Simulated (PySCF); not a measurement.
PySCF was given this input:
```python
from pyscf import gto, scf, dft

mol = gto.M(
    atom='''
O    -0.043832    1.021486    0.014691
H    -0.966721    1.402032    0.005034
Cl    0.113890   -1.038569   -0.013779
''',
    basis='def2-svp',
    charge=1,
    spin=1,
    verbose=4,
)

mf = dft.UKS(mol)
mf.xc = 'camb3lyp'
mf.kernel()
```

What does this run give for the total energy, number of basis functions, nuclear repulsion energy, Mulliken (on the basis functions themselves) charges in atom order, HOMO energy?


```json
{
 "total_energy": "-535.2512 Eh",
 "number_of_basis_functions": "37",
 "nuclear_repulsion_energy": "42.4407 Eh",
 "Mulliken (on the basis functions themselves) charges in atom order": "O1 0.02, H2 0.32, Cl3 0.66",
 "HOMO energy": "-19.30 eV"
}
```

These values belong to the state on which the SCF converged, which isn't shown to be the lowest. The O–Cl bond is stretched, and the state is strongly spin-contaminated: ⟨S²⟩ is 0.98, against 0.75 for a pure doublet. The HOMO is the highest occupied level of either spin, here a beta one.
